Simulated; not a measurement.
Reactions of CH₆BFOSi, SMILES `B[SiH2]C(O)F`.

Computed with an electronic-structure code on PBE0-D4/def2-TZVP structures; ΔE is electronic, products minus reactants. CCSD(T)/CBS adds triple-zeta CCSD(T) − MP2 to the extrapolated MP2 energy (def2 sets, frozen cores). This one scheme is used for every species. Double bonds are as drawn, so ΔE can hold a change between cis and trans. Functionals use def2-TZVPP. B3LYP here is the variant with VWN-RPA as its local correlation; programs differ in this. For Br outer-core shells are correlated without core-valence functions, which leaves a few kJ/mol of doubt a bond. Scalar relativity is left out up to krypton. One conformer a species, not always the lowest.

```
                                                               reaction  PBE0-D4 (kJ/mol)  B3LYP-D4 (kJ/mol)  CCSD(T)/CBS(def2) (kJ/mol)
                              `B[SiH2]C(O)F` + BH₃ → `B[SiH2]B` + `OCF`               -28                -17                         -19
`B[SiH2]C(O)F` + `N/C(F)=C/[SiH3]` → `B/C=C(/N)F` + `OC(F)[SiH2][SiH3]`               -84                -79                         -69
                  `B[SiH2]C(O)F` + `O=CCBr` → `B[SiH2]CBr` + `O=CC(O)F`               -28                -23                         -28
                                        `B[SiH2]C(O)F` → `CB(F)O[SiH3]`              -565               -577                        -584
`B[SiH2]C(O)F` + `N[SiH](Cl)BO` → `B[SiH2]BO` + `N[Si@@H](Cl)[C@H](O)F`               -13                 -9                          -9
                         `B[SiH2]C(O)F` + CH₃OH → `BOC` + `OC(F)[SiH3]`              -165               -175                        -170
                           `B[SiH2]C(O)F` + CH₃OH → `B[SiH2]OC` + `OCF`              -107               -114                        -114
        `B[SiH2]C(O)F` + `C[SiH](N)Cl` → `BN[SiH](C)Cl` + `OC(F)[SiH3]`              -150               -157                        -155
                      `B[SiH2]C(O)F` + `N#CO` → `BOC#N` + `OC(F)[SiH3]`              -136               -148                        -146
                            `B[SiH2]C(O)F` + H₂S → `BS` + `OC(F)[SiH3]`              -119               -120                        -119
```

Largest T1 diagnostic: 0.016, for `B[SiH2]BO`.

Wall-clock times of runs on species here (3 to 12 atoms): PBE0-D4/def2-TZVPP single point (24 runs), 0.25 to 6.5 s each on 2 to 4 threads; B3LYP-D4/def2-TZVPP single point (24 runs), 0.25 to 12 s each on 2 to 4 threads; PBE0-D4/def2-TZVP vibrational analysis (18 runs), 2.9 s to 5.1 min each on 2 to 4 threads, plus one NVIDIA H100 GPU for one of the runs; CCSD(T)/def2-TZVPP single point (24 runs), 0.3 s to 5.8 min each on 2 to 4 threads, plus one NVIDIA H100 GPU for one of the runs. They ran on various AMD EPYC, Arm Neoverse and Intel Xeon processors (where recorded). Some hosts and some GPUs were shared with other jobs. The program was a development build.
